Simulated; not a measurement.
The numbers below are computed, except where a source is named.
U18+, configuration [Xe] 4f14 5d6. Code: a radial shooting solver on a logarithmic mesh with Libxc functionals. Model: scalar-relativistic Kohn-Sham, Slater X-alpha with alpha = 0.936, spin-polarised, spherical densities, finite nucleus; open shells are filled with parallel spins first (spin-orbit coupling, left out, can overturn this in heavy ions); Fermi nuclear charge, rms radius 5.8571 fm.

Normalised radial functions P(r) = r R(r), r in bohr:

```
   r/bohr * 4f down, o 5s up, + 5p up (the largest magnitude, 1.71, reaches the edge; | marks zero, & curves that meet)
 0.000547                             & o
 0.000816                             & o
 0.001217                             &  o
 0.001816                             &  o
 0.002731                             &   o
 0.004074                             *+   o
 0.006078                             *+   o
 0.009067                             *  +o
  0.01353                             *o  +
  0.02018                          o  *     +
   0.0301                      o      *      +
  0.04527                       o     |*  +
  0.06753                          +  | o*
   0.1007                    +        |       * o
   0.1503                         +   |   o            *
   0.2242                o            |         +               *
   0.3345                       o     |        +                 *
    0.499                +            |                * o
   0.7504       +                     |     *              o
    1.119                    +        |*    o
     1.67                            +&
    2.491                             &
```

4f down: eigenvalue -753.61 eV, 0 radial nodes, <r> = 0.347 bohr, 90 % of the charge inside 0.534 bohr. 5s up: eigenvalue -668.26 eV, 4 radial nodes at r = 0.0154, 0.0633, 0.164, 0.370 bohr, <r> = 0.645 bohr, 90 % of the charge inside 0.905 bohr. 5p up: eigenvalue -558.51 eV, 3 radial nodes at r = 0.0595, 0.170, 0.400 bohr, <r> = 0.712 bohr, 90 % of the charge inside 1.00 bohr.

The run behind this took 0.32 s on one thread (processor not recorded).
